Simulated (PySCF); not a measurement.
Al(F)(Me)(NHMe) (C2H7AlFN), SMILES C[NH][Al]([CH3])[F]. Heavy atoms are numbered as in [Al:1]([F:2])([CH3:3])[NH:7][CH3:8]. Hydrogens are named by the atom that carries them.

Geometry optimised at B3LYP-D3(BJ)/def2-SVP. One conformer was computed; it need not be the lowest.

Method: ωB97X/def2-TZVP (PySCF).

ESP charges are fitted to the potential on shells at 1.4 to 2.0 van der Waals radii. Atomic charges (e), one atom of each kind:

| atom | ESP fit | meta-Löwdin | IAO | Mulliken |
|---|---|---|---|---|
| Al1 | 1.12 | 1.10 | 1.29 | 0.73 |
| F2 | -0.49 | -0.55 | -0.58 | ___ |
| C3 (CH3) | -0.74 | -0.66 | -0.82 | ___ |
| H on C3 | 0.16 | 0.13 | 0.15 | 0.12 |
| N7 (NH) | -0.87 | -0.60 | -0.73 | ___ |
| C8 (CH3) | 0.03 | -0.20 | -0.27 | -0.24 |
| H on N7 | 0.35 | 0.23 | 0.26 | 0.22 |
| H on C8 | 0.04 | 0.10 | 0.13 | ___ |

Task: Complete the blanks. (An estimate is asked for; the answer gives what the named calculation found.)

Result: 
- F2, Mulliken: -0.37
- C3 (CH3), Mulliken: -0.60
- N7 (NH), Mulliken: -0.46
- H on C8, Mulliken: 0.11
